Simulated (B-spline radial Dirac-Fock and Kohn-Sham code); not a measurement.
## How the binding energies of Rf¹⁰³⁺ add up

System: rutherfordium as Rf¹⁰³⁺ in the configuration 1s1 (predicted ground configuration); nuclear rms radius 5.9532 fm (A = 267).

The run's input, task.json:

```json
{"items": [{
  "Z": 104,
  "q": 103,
  "cfg": [[1, 0, 1]],
  "A": 267,
  "rrms": 5.9532,
  "do": ["binding"]
}]}
```

Launch: `python xray_run.py task.json out`

Calculated with an atomic code on a B-spline grid, using Dirac-Fock ΔSCF + Breit + QED. Correlation and solid-state effects are left out. Energies are counted from the vacuum level.

All terms are in eV, carry their sign (relaxation lowers the binding energy) and add up to the binding energy; ⟨r⟩ is the mean radius of the orbital in the initial state.

```
subshell  −ε (Koopmans)  relaxation  Breit      QED  binding energy  ⟨r⟩ (bohr)
      1s       177550.5        0.00   0.00  -415.71        177134.8       0.011
```

For the deepest level, K (1s), the Breit terms make up 0.000 % of the binding energy, QED -0.235 % and orbital relaxation 0.000 %.

Going to the tabulated ground configuration of the next ion removes an electron from K (1s), computed at 177134.8 eV. NIST lists 177142 ± 9 eV as the ionisation energy of this species (theoretical), +7.24 eV from the computed value, within the stated uncertainty.
